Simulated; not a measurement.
```yaml
crystal:
  periodic: [false, false, false]
  atoms:
    - {symbol: Be, position_ang: [-0.005084, 0.009849, 0.069178]}
    - {symbol: C, position_ang: [-0.004901, -0.014016, 1.731801]}
    - {symbol: H, position_ang: [-0.845425, 0.562685, 2.157345]}
    - {symbol: H, position_ang: [0.921665, 0.414625, 2.153583]}
    - {symbol: H, position_ang: [-0.090114, -1.041306, 2.129103]}
    - {symbol: C, position_ang: [0.002335, 0.018033, -1.670593]}
    - {symbol: F, position_ang: [-1.096576, -0.563415, -2.198613]}
    - {symbol: F, position_ang: [1.061985, -0.648987, -2.179825]}
    - {symbol: F, position_ang: [0.056126, 1.262543, -2.191970]}
basis:
  gaussian: {orbitals: 6-31G}
hamiltonian: {xc: {name: HF}}
correlation: {method: mp2, frozen_orbitals: {Be: 0}}
output: {forces: true}
```

```sh
$ dft run in.yaml --threads 4 --pin off --events-out ev --progress --plain --max-ram 3916MiB
```

**Question.** Predict how the program answers.

**Answer.** The input was rejected before any iteration. Frozen orbitals are typed for one element alone, and the program wants a count for each (the count typed has to fit that element's core, too).
```
Functional definition: HF
Error: "frozen_orbitals" has no count for C
```

Cost: the run behind this (9 atoms in its input) lasted 0.05 s of wall time on 4 threads of Arm Neoverse V2. The host was shared with other jobs. The program was a development build.
